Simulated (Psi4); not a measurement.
C4H12AlNO (SMILES C[O][AlH][NH]C(C)C), singlet, geometry from GFN2-xTB (such geometries of metal compounds can be far from the true shape), atoms displaced at random by about 0.03 Å a coordinate; PBE/STO-3G, gradient in Psi4.

Here is a job for Psi4.
```
memory 2 GB

molecule {
0 1
Al   -0.93806479    0.05319597   -0.18684944
H    -1.89996854   -1.16893509    0.08587270
N     0.62824323    0.23978450    0.38248044
C     1.57984819   -0.56280626    1.25948610
C     0.75465239   -1.78296505    1.77149411
C     2.77513591   -1.03829023    0.43843549
H     1.17944777    1.12885102    0.08644077
H     1.86142815   -0.00913791    2.08587590
H     1.32633360   -2.38772523    2.40941090
H    -0.15929419   -1.39911118    2.30423687
H     0.43075646   -2.30349593    0.92486530
H     3.43427075   -1.62281920    1.08207060
H     2.46403318   -1.58763196   -0.37410151
H     3.31619437   -0.17756242    0.07942515
O    -1.64865240    1.09625420   -1.23717820
C    -2.28807644    2.03733760   -2.09140516
H    -1.81803745    2.05260678   -3.02325470
H    -3.30458572    1.83803167   -2.19615586
H    -2.13668541    3.08257041   -1.67176352
symmetry c1
no_reorient
no_com
}

set {
  basis sto-3g
}

gradient('pbe')
print_variables()
```

It wrote (shortened):

```
gradient() will perform analytic gradient computation.

   => Loading Basis Set <=

    Name: STO-3G
    Role: ORBITAL
    Keyword: BASIS

         ---------------------------------------------------------
                                   SCF
               by Justin Turney, Rob Parrish, Andy Simmonett
                          and Daniel G. A. Smith
                              RKS Reference
         ---------------------------------------------------------

  ==> Geometry <==

    Molecular point group: c1
    Full point group: C1

    Geometry (in Angstrom), charge = 0, multiplicity = 1:

       Center              X                  Y                   Z               Mass
    ------------   -----------------  -----------------  -----------------  -----------------
         AL          -0.938064790000     0.053195970000    -0.186849440000    26.981538530000
         H           -1.899968540000    -1.168935090000     0.085872700000     1.007825032230
         N            0.628243230000     0.239784500000     0.382480440000    14.003074004430
         C            1.579848190000    -0.562806260000     1.259486100000    12.000000000000
         C            0.754652390000    -1.782965050000     1.771494110000    12.000000000000
         C            2.775135910000    -1.038290230000     0.438435490000    12.000000000000
         H            1.179447770000     1.128851020000     0.086440770000     1.007825032230
         H            1.861428150000    -0.009137910000     2.085875900000     1.007825032230
         H            1.326333600000    -2.387725230000     2.409410900000     1.007825032230
         H           -0.159294190000    -1.399111180000     2.304236870000     1.007825032230
         H            0.430756460000    -2.303495930000     0.924865300000     1.007825032230
         H            3.434270750000    -1.622819200000     1.082070600000     1.007825032230
         H            2.464033180000    -1.587631960000    -0.374101510000     1.007825032230
         H            3.316194370000    -0.177562420000     0.079425150000     1.007825032230
         O           -1.648652400000     1.096254200000    -1.237178200000    15.994914619570
         C           -2.288076440000     2.037337600000    -2.091405160000    12.000000000000
         H           -1.818037450000     2.052606780000    -3.023254700000     1.007825032230
         H           -3.304585720000     1.838031670000    -2.196155860000     1.007825032230
         H           -2.136685410000     3.082570410000    -1.671763520000     1.007825032230

  Running in c1 symmetry.

  Rotational constants: A =      0.18851  B =      0.02871  C =      0.02620 [cm^-1]
  Rotational constants: A =   5651.32688  B =    860.76689  C =    785.58409 [MHz]
  Nuclear repulsion =  367.451219680909105

  Charge       = 0
  Multiplicity = 1
  Electrons    = 64
  Nalpha       = 32
  Nbeta        = 32

  ==> Algorithm <==

  SCF Algorithm Type is DF.
  DIIS enabled.
  MOM disabled.
  Fractional occupation disabled.
  Guess Type is SAD.
  Energy threshold   = 1.00e-08
  Density threshold  = 1.00e-08
  Integral threshold = 1.00e-12

  ==> Primary Basis <==

  Basis Set: STO-3G
    Blend: STO-3G
    Number of shells: 35
    Number of basis functions: 51
    Number of Cartesian functions: 51
    Spherical Harmonics?: true
    Max angular momentum: 1

  ==> DFT Potential <==

   => LibXC <=

    Version 7.1.2
    S. Lehtola, C. Steigemann, M. J. T. Oliveira, and M. A. L. Marques,  SoftwareX 7, 1–5 (2018) (10.1016/j.softx.2017.11.002)

   => Composite Functional: PBE <=

    PBE GGA Exchange-Correlation Functional

    J.P. Perdew et. al., Phys. Rev. Lett., 77(18), 3865-3868, 1996

    Deriv               =              1
    GGA                 =           TRUE
    Meta                =          FALSE

    Exchange Hybrid     =          FALSE
    MP2 Hybrid          =          FALSE

   => Exchange Functionals <=

    1.0000     XC_GGA_X_PBE

   => Correlation Functionals <=

[...]
  @DF-RKS Final Energy:  -524.95730036207942
    Total Energy =                       -524.9573003620794225
[...]
         H           -2.136685410000     3.082570410000    -1.671763520000     1.007825032230

  Nuclear repulsion =  367.451219680909105

  ==> Basis Set <==

  Basis Set: STO-3G
    Blend: STO-3G
    Number of shells: 35
    Number of basis functions: 51
    Number of Cartesian functions: 51
    Spherical Harmonics?: true
    Max angular momentum: 1

  ==> DFJKGrad: Density-Fitted SCF Gradients <==

    Gradient:                    1
    J tasked:                  Yes
    K tasked:                   No
    wK tasked:                  No
    Integrals threads:           1
    Schwarz Cutoff:          1E-12
    Fitting Condition:       1E-10

   => Auxiliary Basis Set <=

  Basis Set: (STO-3G AUX)
    Blend: DEF2-UNIVERSAL-JKFIT
    Number of shells: 260
    Number of basis functions: 798
    Number of Cartesian functions: 937
    Spherical Harmonics?: true
    Max angular momentum: 4

  ==> DFT Potential <==

   => LibXC <=

    Version 7.1.2
    S. Lehtola, C. Steigemann, M. J. T. Oliveira, and M. A. L. Marques,  SoftwareX 7, 1–5 (2018) (10.1016/j.softx.2017.11.002)

   => Composite Functional: PBE <=

    PBE GGA Exchange-Correlation Functional

    J.P. Perdew et. al., Phys. Rev. Lett., 77(18), 3865-3868, 1996

    Deriv               =              1
    GGA                 =           TRUE
    Meta                =          FALSE

    Exchange Hybrid     =          FALSE
    MP2 Hybrid          =          FALSE

   => Exchange Functionals <=

    1.0000     XC_GGA_X_PBE

   => Correlation Functionals <=

    1.0000     XC_GGA_C_PBE

   => LibXC Density Thresholds  <==

    XC_GGA_C_PBE:  1.00E-12
    XC_GGA_X_PBE:  1.00E-15

   => Molecular Quadrature <=

    Radial Scheme          =       TREUTLER
    Pruning Scheme         =           NONE
    Nuclear Scheme         =       TREUTLER

    Blocking Scheme        =         OCTREE
    BS radius alpha        =              1
    Pruning alpha          =              1
    Radial Points          =             75
    Spherical Points       =            302
    Total Points           =         400702
    Total Blocks           =           2947
    Max Points             =            256
    Max Functions          =             48
    Weights Tolerance      =       1.00E-15

  -Total Gradient:
     Atom            X                  Y                   Z
    ------   -----------------  -----------------  -----------------
       1        0.081345573278     0.027139980859     0.022370474665
       2       -0.020778567578    -0.017902904067    -0.000277418139
       3       -0.075700935811    -0.039306022562    -0.013594178098
       4        0.067534135580     0.034079955902     0.059346611241
       5        0.023007642050    -0.061938144318    -0.015651032116
       6       -0.023855407260    -0.028234337154    -0.051688956745
       7        0.015084102836     0.020988470374    -0.005833791445
       8       -0.026712967882    -0.042241230303    -0.056136254095
       9       -0.024609609834     0.030201041559    -0.029548644668
      10       -0.013386582283     0.007870415236     0.003259287622
      11        0.016004903687     0.033487546119     0.038225575289
      12       -0.009380473502     0.008203737254    -0.001942677694
      13        0.020488379214     0.040396846234     0.053009940204
      14       -0.014320011418    -0.016183886806     0.007747641524
      15       -0.003032108529    -0.000110247540     0.001953814942
      16       -0.067514104146    -0.007548856608    -0.090696960576
      17       -0.023731747192    -0.000191361963     0.064528486532
      18        0.069147372647     0.008590920915     0.009557450613
      19        0.010571910837     0.002917907932     0.005425162752

  Variable Map:
  ----------------------------------------------------------------------------
[...]
  Array Variable Map:
  ----------------------------------------------------------------------------
[...]
[...]
```
